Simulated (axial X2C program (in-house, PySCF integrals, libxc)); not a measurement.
Spin–orbit effects along a row: molecules with At, PBE0

Computed with an in-house all-electron X2C program for linear molecules (integrals from PySCF), spin-free (one-electron X2C) or two-component (2c: spin–orbit coupling with atomic mean-field Coulomb and Gaunt terms, which also bring small scalar terms), in Dyall basis sets with cores contracted in-house; open shells are unrestricted.

Basis sets: As dyall-cv3z, At dyall-cv3z, Br dyall-cv3z, Ca dyall-cv3z, Ga dyall-cv3z, Ge dyall-cv3z, Se dyall-cv3z, Ti dyall-cv3z, Zn dyall-cv3z.

```
molecule   spin-free state  Re (Å)  ωe (cm⁻¹)  De (eV)  2c state  Re 2c (Å)  ωe 2c (cm⁻¹)  De 2c (eV)
    CaAt  M_S = 1/2, Λ = 0   2.908      216.7     2.96   Ω = 1/2      2.928         208.1        2.20
    TiAt  M_S = 3/2, Λ = 3   2.702      230.5     3.16   Ω = 3/2      2.715         223.5         n/a
    ZnAt  M_S = 1/2, Λ = 0   2.588      189.9     1.24   Ω = 1/2      2.661         155.5        0.62
    GaAt    M_S = 0, Λ = 0   2.672      191.3     3.52     Ω = 0      2.694         184.0         n/a
    GeAt  M_S = 1/2, Λ = 1   2.610      215.6     2.89   Ω = 1/2      2.627         208.3         n/a
    AsAt    M_S = 1, Λ = 0   2.575      230.8     2.23     Ω = 1      2.612         212.6        1.59
    AtSe  M_S = 1/2, Λ = 1   2.527      248.5     2.14   Ω = 3/2      2.547         236.0        1.81
    AtBr    M_S = 0, Λ = 0   2.552      248.8     2.12     Ω = 0      2.621         216.9        1.67
```

Each entry is the lowest single determinant of a limited PBE0 search at one distance. De goes to single-determinant-based atoms at the same level (for ions the charge split of lowest energy) and is withheld (n/a) where an atom does not fit its ground term or J level. Main or longest-lived isotopes. One determinant is a doubtful description, or other states lie close, for TiAt, AsAt; these need not be ground states, and all values refer to the states named. Some open-shell Ω = 0 determinants are out of reach, so the Ω given for AsAt need not be the lowest component. With several unpaired electrons the Ω given is that of one determinant, not necessarily of the lowest component. The functionals have no current term, which raises determinants with orbital currents.

Timing: 16 timed runs behind this (inputs of 2 atoms) took 5.4 to 28 s of wall time each (median 12 s), on 1 to 2 threads of various Arm Neoverse and Intel Xeon processors. The hosts were shared, so the times are rough.
